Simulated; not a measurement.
Results of a calculation; reference values are marked as such.
P III, configuration [Ne] 3s2 3p1. Code: a radial shooting solver on a logarithmic mesh with Libxc functionals. Model: non-relativistic Kohn-Sham, r2SCAN, spin-unpolarised, spherical densities, point nucleus; meta-GGA in the generalised Kohn-Sham scheme.

Unscreened Slater integrals over Kohn-Sham orbitals (eV). Empty in this configuration: 3d.

integral,value
"F0(3p,3p)",12.467
"F2(3p,3p)",6.4144
"F0(3p,3s)",13.126
"G1(3p,3s)",8.8044
"F0(3p,2p)",16.828
"F2(3p,2p)",2.8144
"G0(3p,2p)",1.1415
"G2(3p,2p)",1.1230
"F0(3p,2s)",16.660
"G1(3p,2s)",0.88193
"F0(3p,3d)",10.696
"F2(3p,3d)",5.1980
"G1(3p,3d)",6.5341
"G3(3p,3d)",3.9386
"F0(3s,3s)",13.913
"F0(3s,2p)",18.384
"G1(3s,2p)",1.3247
"F0(3s,2s)",18.250
"G0(3s,2s)",1.0577
"F0(3s,3d)",11.121
"G2(3s,3d)",4.8112
"F0(2p,2p)",51.656
"F2(2p,2p)",23.845
"F0(2p,2s)",49.178
"G1(2p,2s)",29.258
"F0(2p,3d)",12.843
"F2(2p,3d)",1.5099
"G1(2p,3d)",0.78542
"G3(2p,3d)",0.43814
"F0(2s,2s)",47.552
"F0(2s,3d)",12.839
"G2(2s,3d)",0.60818
"F0(3d,3d)",9.4905
"F2(3d,3d)",4.6593
"F4(3d,3d)",2.9605

Derived for the open shells (J is the average intra-shell exchange parameter used in DFT+U). 3p: J = F2/5 = 1.283 eV.

Cost: the run behind this took 0.07 s on one thread (processor not recorded).
